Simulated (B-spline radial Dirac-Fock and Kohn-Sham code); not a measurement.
# Two-hole binding energies of Ra⁵⁺

System: radium as Ra⁵⁺, [Xe] 4f14 5d10 6s2 6p3.

Model: Dirac-Fock (average of configuration) total-energy differences with a finite nucleus, the Breit interaction including its frequency dependence, and self-energy and vacuum-polarisation corrections. Program: an atomic code on a B-spline grid. U is the two-hole binding energy less the two single-hole energies, the effective repulsion of the holes after relaxation. Each two-hole energy is an average over J within one jj subconfiguration.

| holes | E(a) (eV) | E(b) (eV) | E(ab) (eV) | U (eV) |
| --- | --- | --- | --- | --- |
| 1s⁻¹ 2p1/2⁻¹ | 103971.6 | 18546.0 | 123089.8 | 572.2 |
| 1s⁻¹ 3p3/2⁻¹ | 103971.6 | 3853.4 | 107966.2 | 141.2 |
| 1s⁻¹ 3d5/2⁻¹ | 103971.6 | 3169.6 | 107270.0 | 128.9 |
| 2p1/2⁻² | 18546.0 | 18546.0 | 37485.8 | 393.8 |
| 2s⁻¹ 2p3/2⁻¹ | 19300.7 | 15506.6 | 35066.0 | 258.7 |
| 2s⁻¹ 3p1/2⁻¹ | 19300.7 | 4551.8 | 23984.4 | 131.9 |
| 2p1/2⁻¹ 3s⁻¹ | 18546.0 | 4891.3 | 23563.1 | 125.8 |
| 2p3/2⁻¹ 3s⁻¹ | 15506.6 | 4891.3 | 20519.2 | 121.3 |
| 2p3/2⁻¹ 3d5/2⁻¹ | 15506.6 | 3169.6 | 18800.7 | 124.5 |
| 3p3/2⁻² | 3853.4 | 3853.4 | 7790.9 | 84.0 |
| 4d3/2⁻² | 702.9 | 702.9 | 1445.8 | 40.0 |
| 4f5/2⁻¹ 4f7/2⁻¹ | 348.5 | 340.6 | 730.0 | 40.9 |
| 5d3/2⁻² | 132.4 | 132.4 | ? | ? |
| 5d3/2⁻¹ 5d5/2⁻¹ | 132.4 | 126.7 | 279.3 | 20.2 |

**Question.** Give the missing two-hole energy and U.

**Answer.** E(ab) = 284.8 eV and U = 20.1 eV.

Run: 59 s of CPU time on 1 thread of Neoverse-V1 (shared host), peak memory 0.63 GiB.

Values without a named source are computed, but for edge energies of neutral atoms, which are taken from tables.
